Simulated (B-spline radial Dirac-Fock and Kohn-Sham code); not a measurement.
## Compton profile of No¹³⁺

System: the No¹³⁺ ion, configuration [Xe] 4f14 5d10 5f7 6s2 6p2.

Input of the calculation (task.json; shells as n, l, electrons):

```json
{"items": [{
  "Z": 102,
  "q": 13,
  "cfg": [[1, 0, 2], [2, 0, 2], [2, 1, 6], [3, 0, 2], [3, 1, 6], [3, 2, 10], [4, 0, 2], [4, 1, 6], [4, 2, 10], [4, 3, 14], [5, 0, 2], [5, 1, 6], [5, 2, 10], [5, 3, 7], [6, 0, 2], [6, 1, 2]],
  "A": 259,
  "rrms": 5.8989,
  "do": ["scatter"],
  "s": [0.0, 0.09, 0.11, 0.13, 0.16, 0.2, 0.24, 0.29, 0.34, 0.42, 0.5, 0.61, 0.73, 0.89, 1.07, 1.3, 1.56, 1.89, 2.28, 2.76, 3.33, 4.03, 4.86],
  "pz": [0, 0.1, 0.2, 0.3, 0.4, 0.5, 0.6, 0.8, 1.0, 1.2, 1.4, 1.6, 1.8, 2.0, 2.5, 3.0, 4.0, 5.0, 7.0, 10.0, 15.0, 20.0, 30.0, 40.0, 60.0, 100.0],
  "hv_scatter": [5000, 8047.8, 10000, 30000, 100000, 200000, 500000, 1000000]
}]}
```

Run with: `python xray_run.py task.json out`

Level of theory: the impulse approximation on Dirac-Fock orbitals of the configuration average with a finite nucleus; a radial B-spline solver. pz is in atomic units of momentum; subshell profiles are per electron, for a selection of subshells; open shells are spread over both j values by their weights.

| pz | J total | J 3d3/2 | J 5p3/2 | J 5f5/2 | J 6p3/2 |
| --- | --- | --- | --- | --- | --- |
| 0 | 6.585 | 0.0213 | 0.138 | 0.107 | 0.268 |
| 0.2 | 6.561 | 0.0213 | 0.138 | 0.107 | 0.268 |
| 0.3 | 6.530 | 0.0213 | 0.138 | 0.107 | 0.267 |
| 0.4 | 6.487 | 0.0213 | 0.138 | 0.107 | 0.266 |
| 0.5 | 6.434 | 0.0213 | 0.138 | 0.107 | 0.264 |
| 0.6 | 6.371 | 0.0213 | 0.138 | 0.107 | 0.260 |
| 0.8 | 6.219 | 0.0213 | 0.137 | 0.107 | 0.246 |
| 1 | 6.042 | 0.0213 | 0.136 | 0.107 | 0.224 |
| 1.2 | 5.852 | 0.0213 | 0.134 | 0.107 | 0.193 |
| 1.4 | 5.660 | 0.0213 | 0.130 | 0.107 | 0.158 |
| 1.6 | 5.474 | 0.0213 | 0.126 | 0.107 | 0.122 |
| 1.8 | 5.298 | 0.0213 | 0.120 | 0.106 | 0.0907 |
| 2 | 5.132 | 0.0213 | 0.113 | 0.105 | 0.0652 |
| 2.5 | 4.729 | 0.0213 | 0.0916 | 0.0992 | 0.0317 |
| 3 | 4.297 | 0.0213 | 0.0682 | 0.0891 | 0.0259 |
| 4 | 3.364 | 0.0213 | 0.0309 | 0.0603 | 0.0214 |
| 5 | 2.618 | 0.0213 | 0.0148 | 0.0334 | 0.00952 |
| 7 | 1.856 | 0.0211 | 0.0117 | 0.00739 | 0.00310 |
| 10 | 1.236 | 0.0205 | 0.00497 | 0.00245 | 0.00173 |
| 15 | 0.6334 | 0.0172 | 0.00133 | 0.00178 | 0.000347 |
| 20 | 0.3669 | 0.0123 | 0.000932 | 0.000710 | 0.000258 |
| 30 | 0.1517 | 0.00451 | 0.000123 | 8.22e-05 | 3.36e-05 |
| 40 | 0.07473 | 0.00141 | 9.25e-05 | 1.08e-05 | 2.42e-05 |
| 60 | 0.02509 | 0.000151 | 4.18e-05 | < 1e-6 | 1.11e-05 |
| 100 | 0.006318 | 4.72e-06 | 3.93e-06 | < 1e-6 | 1.04e-06 |

J(0) = 6.585. The 6s1/2 subshell gives the largest part, 11 %.

Mean momentum ⟨p⟩ by subshell (a.u.): 1s1/2 138, 2s1/2 48.9, 2p1/2 62.8, 2p3/2 46.7, 3s1/2 23.7, 3p1/2 28.1, 3p3/2 23.3, 3d3/2 28.0, 3d5/2 26.7, 4s1/2 12.8, 4p1/2 14.4, 4p3/2 12.4, 4d3/2 14.1, 4d5/2 13.5, 4f5/2 15.0, 4f7/2 14.8, 5s1/2 6.72, 5p1/2 7.26, 5p3/2 6.36, 5d3/2 6.69, 5d5/2 6.44, 5f5/2 6.16, 5f7/2 6.06, 6s1/2 3.52, 6p1/2 3.70, 6p3/2 3.30.
